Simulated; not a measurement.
Nudged elastic band run: Si62B

input.yaml

```yaml
crystal:
  lattice:
    - [10.86, 0.0, 0.0]
    - [0.0, 10.86, 0.0]
    - [0.0, 0.0, 10.86]
  atoms:
    - { symbol: Si, position: [0.50082442, 0.00116091, 0.00064174] }
    - { symbol: Si, position: [0.62772716, 0.12746172, 0.12223852] }
    - { symbol: Si, position: [0.75066372, 0.25487802, -0.00605685] }
    - { symbol: Si, position: [0.87553563, 0.37422122, 0.12439395] }
    - { symbol: Si, position: [0.7488069, -0.00102395, 0.24971625] }
    - { symbol: Si, position: [0.88046572, 0.12133073, 0.37206027] }
    - { symbol: Si, position: [-0.00102469, 0.00226582, -0.00333022] }
    - { symbol: Si, position: [0.12493667, 0.12365066, 0.12353192] }
    - { symbol: Si, position: [0.24721949, 0.24810997, -0.00330319] }
    - { symbol: Si, position: [0.37211019, 0.37456247, 0.12328866] }
    - { symbol: Si, position: [0.50126546, 0.50085959, 0.00090204] }
    - { symbol: Si, position: [0.62549786, 0.62498348, 0.12705708] }
    - { symbol: Si, position: [0.74805174, 0.74680099, -0.00251829] }
    - { symbol: Si, position: [0.87306575, 0.87277828, 0.12348729] }
    - { symbol: Si, position: [0.25000845, -0.00047196, 0.25025319] }
    - { symbol: Si, position: [0.37875087, 0.12285123, 0.37348297] }
    - { symbol: Si, position: [0.50050864, 0.24946198, 0.24787776] }
    - { symbol: Si, position: [0.62386534, 0.37784719, 0.37412643] }
    - { symbol: Si, position: [0.75255031, 0.49992338, 0.25142065] }
    - { symbol: Si, position: [0.87658446, 0.61508408, 0.38512327] }
    - { symbol: Si, position: [0.50055571, -0.00272508, 0.50009193] }
    - { symbol: Si, position: [0.62395602, 0.12344624, 0.62860692] }
    - { symbol: Si, position: [0.73467385, 0.23033478, 0.48097783], spin: 0.07 }
    - { symbol: Si, position: [0.75256981, 0.00065728, 0.75071937] }
    - { symbol: Si, position: [0.87663683, 0.13441396, 0.8657764] }
    - { symbol: Si, position: [-0.00407999, 0.49996415, -0.0042416] }
    - { symbol: Si, position: [0.12207531, 0.62352954, 0.12388483] }
    - { symbol: Si, position: [0.24833083, 0.74996824, 0.00068998] }
    - { symbol: Si, position: [0.37491982, 0.87477384, 0.12547806] }
    - { symbol: Si, position: [0.00245287, 0.25013022, 0.24873118] }
    - { symbol: Si, position: [0.12615023, 0.3723529, 0.37756221] }
    - { symbol: Si, position: [0.24912345, 0.50132002, 0.25102842] }
    - { symbol: Si, position: [0.37765241, 0.62334942, 0.37748567] }
    - { symbol: Si, position: [0.50078991, 0.74994551, 0.25184453] }
    - { symbol: Si, position: [0.62770327, 0.87150997, 0.37814023] }
    - { symbol: Si, position: [0.00249313, -0.00196893, 0.5009267] }
    - { symbol: Si, position: [0.12622136, 0.12689068, 0.6231795] }
    - { symbol: Si, position: [0.25474983, 0.24753493, 0.4982431] }
    - { symbol: Si, position: [0.37656906, 0.37440466, 0.62516641] }
    - { symbol: Si, position: [0.50492429, 0.50155751, 0.50608646] }
    - { symbol: Si, position: [0.63459064, 0.61598148, 0.64011402] }
    - { symbol: Si, position: [0.7506709, 0.74330229, 0.50558263] }
    - { symbol: Si, position: [0.87554076, 0.87370286, 0.62499744] }
    - { symbol: Si, position: [0.24915867, 0.00023706, 0.75207906] }
    - { symbol: Si, position: [0.37764959, 0.12679718, 0.87406006] }
    - { symbol: Si, position: [0.50499126, 0.2553839, 0.75230227] }
    - { symbol: Si, position: [0.63463587, 0.38946274, 0.86665444] }
    - { symbol: B, position: [0.71988873, 0.53109402, 0.78163025] }
    - { symbol: Si, position: [0.86254666, 0.61414151, 0.86484929] }
    - { symbol: Si, position: [-0.00111734, 0.74590798, 0.25291617] }
    - { symbol: Si, position: [0.12482585, 0.87280401, 0.37426747] }
    - { symbol: Si, position: [-0.00118849, 0.48246224, 0.51375689] }
    - { symbol: Si, position: [0.12293512, 0.6195975, 0.62731269] }
    - { symbol: Si, position: [0.24723692, 0.74605912, 0.49869039] }
    - { symbol: Si, position: [0.37210763, 0.8726328, 0.6252029] }
    - { symbol: Si, position: [-0.00122019, 0.2630678, 0.73311824] }
    - { symbol: Si, position: [0.12280372, 0.3765863, 0.87023711] }
    - { symbol: Si, position: [0.25355828, 0.50099053, 0.75174594] }
    - { symbol: Si, position: [0.37679208, 0.62687509, 0.87755527] }
    - { symbol: Si, position: [0.50120629, 0.75016658, 0.7514096] }
    - { symbol: Si, position: [0.62538872, 0.87625605, 0.87563463] }
    - { symbol: Si, position: [-0.00405735, 0.74503072, 0.75067873] }
    - { symbol: Si, position: [0.1220395, 0.87313576, 0.87430215] }
magnetization:
  spin_polarized: true
basis:
  ecutwfc: 420.0
kpoints:
  mp_grid: { grid: [1, 1, 1] }
hamiltonian:
  xc: pbesol
  pseudopotentials: { kind: paw, paw: { folder: soft_1 } }
scf:
  occupations: { method: gaussian, width: 0.02 }
  lower_state_search: "off"
neb:
  images: 5
  f_tol: 0.05
  initial_path: idpp
  max_iterations: 33
  spring: 2.0
  final_atoms:
    - { symbol: Si, position: [0.49948468, 0.00109132, 0.00051532] }
    - { symbol: Si, position: [0.62498999, 0.12690606, 0.1238014] }
    - { symbol: Si, position: [0.75133971, 0.25347503, -0.00300667] }
    - { symbol: Si, position: [0.87423387, 0.37576613, 0.12574181] }
    - { symbol: Si, position: [0.74951869, 0.00153116, 0.25153116] }
    - { symbol: Si, position: [0.8762273, 0.12655472, 0.37655472] }
    - { symbol: Si, position: [-0.00176167, 0.00142563, -0.00227092] }
    - { symbol: Si, position: [0.12519433, 0.12480567, 0.12327168] }
    - { symbol: Si, position: [0.24857437, 0.25176167, -0.00227092] }
    - { symbol: Si, position: [0.3738674, 0.37492662, 0.1261326] }
    - { symbol: Si, position: [0.49939999, 0.50149617, 0.00060001] }
    - { symbol: Si, position: [0.62437141, 0.62562859, 0.12623759] }
    - { symbol: Si, position: [0.74850383, 0.75060001, 0.00060001] }
    - { symbol: Si, position: [0.87507338, 0.8761326, 0.1261326] }
    - { symbol: Si, position: [0.24966952, 0.00033048, 0.25033048] }
    - { symbol: Si, position: [0.37672832, 0.12480567, 0.37480567] }
    - { symbol: Si, position: [0.50227092, 0.25176167, 0.25142563] }
    - { symbol: Si, position: [0.63012452, 0.37437541, 0.3794746] }
    - { symbol: Si, position: [0.74948779, 0.50051221, 0.25087864] }
    - { symbol: Si, position: [0.87562459, 0.61987548, 0.3794746] }
    - { symbol: Si, position: [0.50227092, 0.00142563, 0.50176167] }
    - { symbol: Si, position: [0.63012452, 0.1294746, 0.62437541] }
    - { symbol: Si, position: [0.76347937, 0.26049207, 0.51049207] }
    - { symbol: Si, position: [0.74948779, 0.00087864, 0.75051221] }
    - { symbol: Si, position: [0.87562459, 0.1294746, 0.86987548] }
    - { symbol: Si, position: [-0.00347503, 0.49866029, -0.00300667] }
    - { symbol: Si, position: [0.12309394, 0.62501001, 0.1238014] }
    - { symbol: Si, position: [0.24890868, 0.75051532, 0.00051532] }
    - { symbol: Si, position: [0.37435451, 0.87564549, 0.12564549] }
    - { symbol: Si, position: [0.00042535, 0.24957465, 0.24919865] }
    - { symbol: Si, position: [0.12344528, 0.3737727, 0.37655472] }
    - { symbol: Si, position: [0.24846884, 0.50048131, 0.25153116] }
    - { symbol: Si, position: [0.3761986, 0.62501001, 0.37690606] }
    - { symbol: Si, position: [0.49948468, 0.75051532, 0.25109132] }
    - { symbol: Si, position: [0.62498999, 0.8738014, 0.37690606] }
    - { symbol: Si, position: [0.00042535, -0.00080135, 0.49957465] }
    - { symbol: Si, position: [0.12344528, 0.12655472, 0.6237727] }
    - { symbol: Si, position: [0.25080135, 0.24957465, 0.49957465] }
    - { symbol: Si, position: [0.37425819, 0.37576613, 0.62576613] }
    - { symbol: Si, position: [0.50300667, 0.49866029, 0.50347503] }
    - { symbol: Si, position: [0.62503232, 0.62496768, 0.63003938] }
    - { symbol: Si, position: [0.75133971, 0.74699333, 0.50347503] }
    - { symbol: Si, position: [0.87423387, 0.87574181, 0.62576613] }
    - { symbol: Si, position: [0.24846884, 0.00153116, 0.75048131] }
    - { symbol: Si, position: [0.3761986, 0.12690606, 0.87501001] }
    - { symbol: Si, position: [0.50300667, 0.25347503, 0.74866029] }
    - { symbol: Si, position: [0.62503232, 0.38003938, 0.87496768] }
    - { symbol: B, position: [0.9027701, 0.3472299, 0.5972299] }
    - { symbol: Si, position: [0.86996062, 0.62496768, 0.87496768] }
    - { symbol: Si, position: [-0.00176167, 0.74772908, 0.25142563] }
    - { symbol: Si, position: [0.12519433, 0.87327168, 0.37480567] }
    - { symbol: Si, position: [-0.01049207, 0.48652063, 0.51049207] }
    - { symbol: Si, position: [0.1205254, 0.61987548, 0.62437541] }
    - { symbol: Si, position: [0.24857437, 0.74772908, 0.50176167] }
    - { symbol: Si, position: [0.3738674, 0.8761326, 0.62492662] }
    - { symbol: Si, position: [-0.01049207, 0.26049207, 0.73652063] }
    - { symbol: Si, position: [0.1205254, 0.37437541, 0.86987548] }
    - { symbol: Si, position: [0.24912136, 0.50051221, 0.75051221] }
    - { symbol: Si, position: [0.37376241, 0.62562859, 0.87562859] }
    - { symbol: Si, position: [0.49939999, 0.75060001, 0.75149617] }
    - { symbol: Si, position: [0.62437141, 0.87623759, 0.87562859] }
    - { symbol: Si, position: [-0.00347503, 0.74699333, 0.74866029] }
    - { symbol: Si, position: [0.12309394, 0.8738014, 0.87501001] }
  order_check: true
```

Launched with:

```bash
$ dft run input.yaml --threads 4 --pin off --max-ram 10240MiB --backend cpu --events-out ev --progress --plain --runs-dir out
```

Output, in part (warnings, iteration lines):

```
NEB end point (image 0): max|allowed force component| = 1.607e-2 eV/Å (the criterion of neb.relax_end_points is 1.000e-2)
NEB end point (image 6): max|allowed force component| = 1.077e-2 eV/Å (the criterion of neb.relax_end_points is 1.000e-2)
NEB iter   1: max|band force component| = 1.461e0 eV/Å  barrier→ = 3.9606 eV  barrier← = 3.9028 eV  Δτ_max = 0.2000 Å  (123 SCF iters)
NEB iter   2: max|band force component| = 1.164e0 eV/Å  barrier→ = 3.0963 eV  barrier← = 3.0385 eV  Δτ_max = 0.2000 Å  (64 SCF iters)
NEB iter   3: max|band force component| = 7.132e-1 eV/Å  barrier→ = 2.9134 eV  barrier← = 2.8556 eV  Δτ_max = 0.1967 Å  (61 SCF iters)
NEB iter   4: max|band force component| = 5.648e-1 eV/Å  barrier→ = 2.7795 eV  barrier← = 2.7217 eV  CI = image 3  Δτ_max = 0.1719 Å  (54 SCF iters)
NEB iter   5: max|band force component| = 4.756e-1 eV/Å  barrier→ = 2.6818 eV  barrier← = 2.6240 eV  CI = image 3  Δτ_max = 0.2000 Å  (52 SCF iters)
NEB iter   6: max|band force component| = 5.156e-1 eV/Å  barrier→ = 2.4819 eV  barrier← = 2.4241 eV  CI = image 3  Δτ_max = 0.2000 Å  (51 SCF iters)
NEB iter   7: max|band force component| = 6.443e-1 eV/Å  barrier→ = 2.3108 eV  barrier← = 2.2530 eV  CI = image 3  Δτ_max = 0.0996 Å  (52 SCF iters)
NEB iter   8: max|band force component| = 5.556e-1 eV/Å  barrier→ = 2.3361 eV  barrier← = 2.2783 eV  CI = image 3  Δτ_max = 0.1998 Å  (47 SCF iters)
[... lines left out ...]
```

The forces met the threshold. Neighbouring images differ by up to 1.4 eV, so the band resolves the path poorly. By the program's own check the climbing image is of a kind that is not told: a solve is, or may be, on another electronic state (lowest curvatures found: 0.10 and 2.30 eV/Å²). Limits of this set-up: coarse k mesh, PAW files made for another functional.

Final band (atoms are numbered from 1 in the order of the input):

| image | path coordinate (Å) | energy (eV) | Si41–B48 (Å) | Si47–B48 (Å) | B48–Si49 (Å) |
| --- | --- | --- | --- | --- | --- |
| 0 | 0.00 | 0.00 | 2.02 | 2.02 | 2.01 |
| 1 | 0.83 | 0.50 | 2.04 | 2.12 | 2.01 |
| 2 | 1.66 | 1.92 | 2.12 | 2.77 | 2.05 |
| 3 | 2.49 | 2.19 | 2.44 | 3.57 | 2.13 |
| 4 | 3.54 | 1.68 | 3.64 | 3.80 | 2.17 |
| 5 | 4.59 | 1.02 | 3.83 | 3.93 | 3.20 |
| 6 | 5.64 | 0.06 | 4.28 | 4.28 | 4.28 |

Run time: 41 min on 4 threads of Arm Neoverse V2, with other jobs on the host, peak memory 6.4 GiB.
